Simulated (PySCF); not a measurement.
1-methylpyrrole (C5H7N), SMILES c1cccn1C.

Coordinates come from a PBE-D3(BJ)/def2-SVP optimisation.

Vertical ionisation energy (IE) and electron affinity (EA) in eV. Rows of orbital energies are one-electron estimates. Where ΔSCF, EOM or ADC give a negative EA the extra electron is unbound and the value depends on the basis.

```
level                                          IE     EA
-------------------------------------------  ----  -----
−ε(HOMO), −ε(LUMO), B3LYP/def2-TZVP (PySCF)  5.80  -0.53
−ε(HOMO), −ε(LUMO), PBE/def2-TZVP (PySCF)       ?      ?
```

Problem. Complete the blanks. (An estimate is asked for; the answer gives what the named calculation found.)

Solution. 
- −ε(HOMO), −ε(LUMO), PBE/def2-TZVP (PySCF), IE: 5.00
- −ε(HOMO), −ε(LUMO), PBE/def2-TZVP (PySCF), EA: 0.15
